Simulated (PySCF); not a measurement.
Highest occupied level (eV) of eight silicon and germanium compounds: PBE beside B3LYP, computed with PySCF for isolated molecules in the bases named; differences from unrounded values. The eight are the first of their class met in an unordered collection, after screening for sound electronic states; none was chosen by its value. Each molecule has one DFT geometry for both levels.

```tsv
molecule	basis	B3LYP	PBE	difference
Si(F)(H)2(nPr) (C3H9FSi), SMILES CCC[SiH2]F	def2-TZVP	-8.31	-7.17	1.14
C₂H₁₀FNSi₂, SMILES FC[SiH2]NC[SiH3]	def2-TZVP	-6.55	-5.46	1.10
CH13NSi4, SMILES [SiH3][SiH2][SiH2]CN[SiH3]	def2-TZVP	-6.33	-5.31	1.02
CH6O2Si2, SMILES O=CO[SiH2][SiH3]	def2-TZVP	-8.06	-6.86	1.20
B(Cl)(OMe)(SiH3) (CH6BClOSi), SMILES COB([SiH3])Cl	def2-TZVP	-7.89	-6.82	1.07
ClH6NOSi2, SMILES O[Si@H](Cl)N[SiH3]	def2-TZVP	-7.72	-6.57	1.15
GeH6O2Si, SMILES [OH][GeH]([OH])[SiH3]	def2-TZVP	-7.91	-6.78	1.13
C2H5ClSi2, SMILES [SiH2]1[SiH2]C(=C1)Cl	def2-TZVP	-7.45	-6.60	0.86
```

PBE lies below B3LYP in 0 and above it in 8 of the eight; the mean signed difference is 1.08 and the largest 1.20 eV.
